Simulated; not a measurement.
Results of a calculation; reference values are marked as such.
Isoelectronic series with 19 electrons, all held in the configuration [Ar] 3d1, which need not be the ground one along the series. Code: a radial shooting solver on a logarithmic mesh with Libxc functionals. Model: scalar-relativistic Kohn-Sham, PBE, spin-polarised, spherical densities, finite nucleus; open shells are filled with parallel spins first (spin-orbit coupling, left out, can overturn this in heavy ions); Fermi nuclear charge, rms radius of each element as measured or else 0.836 A^(1/3) + 0.57 fm. Total energies (hartree) and orbital eigenvalues (eV) (* marks an orbital that is empty in some or all of the ions):

ion    E (hartree)     4s up*   3d down*      3d up    3p down      3p up
Tm50+  -11222.0013  -2630.153  -4361.892  -4370.116  -4715.410  -4721.737
Lu52+  -11963.3334  -2839.132  -4697.755  -4706.277  -5075.490  -5082.042
Ta54+  -12733.1162  -3057.275  -5046.214  -5055.033  -5449.755  -5456.534
Re56+  -13531.9191  -3284.773  -5407.309  -5416.424  -5838.356  -5845.364
Ir58+  -14360.4791  -3521.851  -5781.080  -5790.492  -6241.448  -6248.688
Au60+  -15219.5879  -3768.752  -6167.570  -6177.278  -6659.193  -6666.666
Tl62+  -16110.0799  -4025.734  -6566.822  -6576.826  -7091.760  -7099.467
Bi64+  -17032.8542  -4293.078  -6978.882  -6989.183  -7539.323  -7547.268
At66+  -17988.9553  -4571.100  -7403.796  -7414.394  -8002.065  -8010.249
Fr68+  -18979.0283  -4860.055  -7841.618  -7852.512  -8480.181  -8488.607

Run times: 10 timed runs behind this needed 0.11 to 0.12 s of wall time each (median 0.12 s), on one thread (processor not recorded).
